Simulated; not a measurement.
Reaction (ligand exchange at the Si–C bond): `C[Si](Cl)(Cl)C#N` + NH₃ → `C[Si](N)(Cl)Cl` + `C#N`

Computed with an electronic-structure code on PBE0-D4/def2-TZVP structures; ΔE is electronic, products minus reactants. CCSD(T)/CBS adds triple-zeta CCSD(T) − MP2 to the extrapolated MP2 energy (def2 sets, frozen cores). This one scheme is used for every species. DFT in def2-TZVPP. One conformer a species, not always the lowest.

```json
{"species": "`C[Si](Cl)(Cl)C#N`", "LC-ωPBE energy (Eh)": "-1342.42933"}
{"species": "NH₃", "LC-ωPBE energy (Eh)": "-56.55397"}
{"species": "`C[Si](N)(Cl)Cl`", "LC-ωPBE energy (Eh)": "-1305.60749"}
{"species": "`C#N`", "LC-ωPBE energy (Eh)": "-93.38946"}
```

**Question.** Work out ΔE.

**Answer.** ΔE = (-1305.60749) + (-93.38946) − (-1342.42933) − (-56.55397) = -0.01365 Eh = -8.6 kcal/mol. CCSD(T)/CBS gives -7.8 kcal/mol.

Largest T1 diagnostic among the species: 0.014.

From BLYP to BHLYP (50 % exact exchange), in def2-TZVPP and without D4, ΔE moves by −2.1 kcal/mol. At CCSD(T), def2-SVP lies +0.9 kcal/mol from the extrapolated value and def2-TZVPP +0.5 kcal/mol. Leaving LDA and LC-ωPBE aside and taking each functional with its dispersion term where it has one, the values, not all of them listed here, spread over 2.3 kcal/mol, from CAM-B3LYP-D4 to PBE-D4. LDA lies −2.3 kcal/mol from PBE without D4.

Wall-clock times of runs on species here (3 to 10 atoms): PBE-D4/def2-TZVPP single point (4 runs), 0.35 to 3.8 s each on 2 to 4 threads; PBE0-D4/def2-TZVP vibrational analysis (4 runs), 3.6 s to 2.9 min each on 2 to 4 threads, plus one NVIDIA H100 GPU for one of the runs. They ran on AMD EPYC 7R13 or Arm Neoverse V1 (where recorded). Some hosts and some GPUs were shared with other jobs. The program was a development build.
